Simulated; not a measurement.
All-electron atom: At25+ in [Kr] 4d10 4f14. Calculated with a radial shooting solver on a logarithmic mesh with Libxc functionals: Dirac Kohn-Sham, relativistic LDA (MacDonald-Vosko exchange, VWN5 correlation), spin-unpolarised, spherical densities, finite nucleus; Fermi nuclear charge, rms radius 5.5391 fm.

Radial electron density D(r) = 4 pi r^2 rho(r):

```
   r/bohr * D(r) (the largest magnitude, 160, reaches the edge; | marks zero)
 0.001237 |      *
 0.001406 |       *
 0.001585 |         *
 0.001787 |          *
 0.002031 |            *
  0.00229 |              *
 0.002582 |                 *
 0.002935 |                   *
 0.003309 |                      *
 0.003731 |                         *
  0.00424 |                            *
 0.004781 |                               *
 0.005434 |                                  *
 0.006127 |                                     *
 0.006908 |                                       *
 0.007851 |                                         *
 0.008852 |                                          *
 0.009981 |                                          *
  0.01134 |                                          *
  0.01279 |                                         *
  0.01442 |                                        *
  0.01639 |                                       *
  0.01848 |                                      *
    0.021 |                                     *
  0.02368 |                                      *
   0.0267 |                                        *
  0.03035 |                                            *
  0.03421 |                                                *
  0.03858 |                                                   *
  0.04384 |                                                      *
  0.04943 |                                                      *
  0.05618 |                                                    *
  0.06335 |                                                 *
  0.07142 |                                             *
  0.08118 |                                           *
  0.09153 |                                           *
   0.1032 |                                              *
   0.1173 |                                                  *
   0.1322 |                                                   *
   0.1491 |                                                 *
   0.1695 |                                           *
   0.1911 |                                     *
   0.2172 |                               *
   0.2448 |                              *
   0.2761 |                               *
   0.3138 |                                  *
   0.3538 |                                  *
   0.3989 |                               *
   0.4533 |                        *
   0.5111 |                 *
   0.5763 |          *
    0.655 |     *
   0.7385 |  *
   0.8394 |*
   0.9464 *
    1.067 *
    1.213 *
    1.367 *
```

D(r) has 4 maxima, at r = 0.0102, 0.0475, 0.132, 0.337 bohr, and minima at 0.0203, 0.0845, 0.243 bohr, inside which lie 2.04, 11.04, 30.56 electrons.

Timing: the calculation behind this took 0.09 s of wall time on one thread (processor not recorded).
